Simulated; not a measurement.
Dynamic dipole polarisability and lines of the actinium ion Ac+, [Rn] 7s2. Method: scalar-relativistic Kohn-Sham, exchange-only LDA, spin-polarised, spherical densities, finite nucleus; Fermi nuclear charge, rms radius of each element as measured or else 0.836 A^(1/3) + 0.57 fm; computed with a radial shooting solver on a logarithmic mesh with Libxc functionals. Time-dependent linear response with the Hartree and adiabatic exchange-only LDA kernel, continuum included through the Sternheimer equations, no spin-orbit coupling, so fine structure and intercombination lines are absent. Lines are the poles of the dipole polarisability below minus the highest occupied eigenvalue, found on a grid refined at the orbital gaps; the lowest seven at most are given, and weak or close lines can be missed. The first line takes the name of the lowest orbital gap if no other gap lies below it; otherwise a line is named after a gap within 0.6 % of it, if that gap stands alone.

photon energy (eV)  alpha (bohr^3)
0                            100.4
0.140                        100.5
0.980                        105.3
1.819                        119.8
2.659                        155.4
3.498                        273.1
4.338                        -6003
5.177                       -185.1
6.017                       -76.91
6.857                        22.77
7.696                       -45.64

Lines (eV, oscillator strength): 4.306 (287.9 nm, 7s-7p), f = 2.22; 6.909 (179.4 nm, 7s-8p), f = 0.0663; 7.656 (162.0 nm, 7s-9p), f = 0.0119; 7.974 (155.5 nm, unassigned), f = 0.00436. Higher lines, where found, are left out when the end of the mesh affects them. Those listed give 89 % of the static polarisability (sum of f/w^2). Orbital energy gaps for comparison: 7s-7p 3.611 eV; 7s-8p 6.882 eV; 7s-9p 7.649 eV. At laser wavelengths: 1550 nm 103.6, 1064 nm 107.5, 780 nm 114.5, 532 nm 137.4, 355 nm 271.4, 266 nm -503.4, 193 nm -52.55 bohr^3.

Timing: the run behind this took 13 s on one thread (processor not recorded).
